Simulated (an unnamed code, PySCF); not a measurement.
Pulling on the B1–F4 bond in BFH2 (SMILES BF) (multiplicity 1 held, fragments rigid). Energies count from the point at 1.321 Å.
Geometry at that point (charge 0, multiplicity 1):
```xyz
4

B     -0.097    -0.349    -0.568
H     -1.201    -0.384    -1.019
H      0.848    -0.892    -1.055
F      0.093     0.336     0.546
```

Restricted levels (R-, RO-) in cc, def2 and unpolarised 6-31G sets keep to the state of the molecule at rest. U- levels take the lowest unrestricted solution at each point, which mixes spins at long bonds. Curves can end on different states.

Correlated levels freeze the cores. Rows in 6-31G* carry no dispersion term and start afresh at each structure (6-31G* with six Cartesian d functions). MP2/6-31G* freezes PySCF's default core.

The values were computed with the unnamed code (Gaussian basis) for Hartree–Fock, density functionals and correlated methods; PySCF for 6-31G* rows.

Energies in kcal/mol.

```
R (Å)  U-PBE/cc-pVTZ  R-wB97X-V/cc-pVTZ  R-MP2/6-31G*  R-SCS-MP2/cc-pVTZ  R-CCSD(T)/cc-pVTZ
-----  -------------  -----------------  ------------  -----------------  -----------------
1.057           66.3               65.9          72.0               66.1               65.7
1.189           12.6               12.1          14.1               12.1               12.0
1.321            0.0                0.0           0.0                0.0                0.0
1.454            6.0                6.9           6.0                6.9                7.1
1.586           19.9               21.9          21.0               22.0               22.3
1.784           45.1               49.0          49.0               49.2               49.7
1.982           69.7               75.8          77.2               76.0               76.4
2.313          104.1              114.0         117.9              114.4              113.4
2.643          129.5              143.6         149.5              144.4              139.4
3.039          146.7              170.1         177.4              171.4              153.0
3.568          157.1              194.5         200.2              195.8              111.9
4.229          162.7              214.1         209.5              211.3              -78.9
```

Doubts at one or more of the structures used: a spin-contaminated determinant (U-PBE/cc-pVTZ); a restricted determinant that unrestricted orbitals would lower (R-wB97X-V/cc-pVTZ, R-MP2/6-31G*, R-SCS-MP2/cc-pVTZ, R-CCSD(T)/cc-pVTZ); T1 above 0.05 (R-CCSD(T)/cc-pVTZ); other coupled-cluster roots lie near (R-CCSD(T)/cc-pVTZ).

The unnamed code is a quantum-chemistry and plane-wave program.
